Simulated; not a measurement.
Gas-phase electronic energies from the program, PBE0-D4/def2-TZVP geometries. CCSD(T)/CBS adds triple-zeta CCSD(T) − MP2 to the extrapolated MP2 energy (def2 sets, frozen cores). This one scheme is used for every species. DFT in def2-TZVPP. B3LYP here is the variant with VWN-RPA as its local correlation; programs differ in this. def2 core potentials past Kr. For I outer-core shells are correlated without core-valence functions, which leaves a few kJ/mol of doubt a bond. Each species was taken in one conformer, which may not be the lowest.

Consider the ligand exchange at the Si–I bond: `C[SiH](C)I` + `BO` → `BO[SiH](C)C` + HI.

`C[SiH](C)I`:

Cartesian coordinates in Å:
```
C -0.414 -0.394 -1.491
Si 0.110 0.649 -0.040
C 0.519 -0.370 1.464
I -1.735 2.175 0.530
H -1.288 -0.998 -1.237
H 0.400 -1.066 -1.779
H -0.666 0.230 -2.350
H 1.254 1.522 -0.408
H -0.339 -0.975 1.766
H 1.355 -1.041 1.242
H 0.802 0.268 2.303
```

`BO`:

Cartesian coordinates in Å:
```
B 0.002 -0.280 -0.314
O -0.006 0.946 0.245
H 0.005 -0.329 -1.509
H 0.006 -1.267 0.373
H -0.008 0.929 1.205
```

`BO[SiH](C)C`:

```xyz
14

B     1.609    1.121   -1.375
O     1.327    0.001   -0.693
Si   -0.067   -0.676   -0.076
C    -1.549    0.398   -0.411
C     0.209   -0.942    1.742
H     2.752    1.328   -1.678
H     0.735    1.896   -1.672
H    -0.219   -1.983   -0.769
H    -2.450   -0.086   -0.025
H    -1.690    0.565   -1.481
H    -1.456    1.373    0.074
H     0.327    0.012    2.264
H    -0.638   -1.469    2.188
H     1.108   -1.538    1.914
```

HI:

Cartesian coordinates in Å:
```
I -0.764 0.250 -0.050
H 0.764 -0.250 0.050
```

```tsv
level	ΔE (kJ/mol)	difference from CCSD(T)/CBS
PBE-D4	13.2	7.8
r2SCAN-D4	3.2	-2.2
PBE0-D4	11.8	6.4
B3LYP-D4	-2.2	-7.6
ωB97X-V	0.8	-4.6
ωB97M-V	1.2	-4.2
B2PLYP	-1.2	-6.6
PBE	12.9	7.5
r2SCAN	3.5	-1.9
PBE0	11.3	5.9
B3LYP	-3.4	-8.8
HF/def2-TZVPP	-10.0	-15.4
MP2/def2-TZVPP	7.8	2.4
SCS-MP2/def2-TZVPP	0.5	-4.9
CCSD/def2-TZVPP	-4.6	-10.0
CCSD(T)/def2-TZVPP	-2.1	-7.5
HF/def2-QZVPP	-11.5	-16.9
MP2/def2-QZVPP	11.6	6.2
SCS-MP2/def2-QZVPP	4.2	-1.2
HF/CBS(def2)	-11.7	-17.1
MP2/CBS(def2)	15.3	9.9
CCSD/CBS(def2)	2.9	-2.5
CCSD(T)/CBS	5.4	0
```

Largest T1 diagnostic among the species: 0.014.

In def2-TZVPP, CCSD(T) changes the Hartree–Fock value by +7.8 kJ/mol (the triples alone add +2.5 kJ/mol) and MP2 changes it by +17.7 kJ/mol.

CCSD(T)/CBS has its own doubt, a few kJ/mol and more with outer-core shells, so smaller differences from it don't rank the levels.

Wall times of runs on species here (2 to 14 atoms): PBE-D4/def2-TZVPP single point (4 runs), 0.4 to 3.2 s each on 2 to 4 threads; B97M-V/def2-TZVPP single point (3 runs), 0.9 to 12 s each on 2 to 4 threads; r2SCAN-D4/def2-TZVPP single point (4 runs), 0.8 to 6 s each on 2 to 4 threads; PBE0-D4/def2-TZVP relaxation (4 runs), 2 to 30 s each on 2 to 4 threads; CCSD(T)/def2-QZVPP single point (2 runs), 2.6 to 37 s each on 2 threads; CCSD(T)/def2-TZVPP single point (4 runs), 0.8 s to 4.8 min each on 2 to 4 threads. They ran on Arm Neoverse V1 or Arm Neoverse V2 (where recorded). Some hosts were shared with other jobs. The program was a development build.
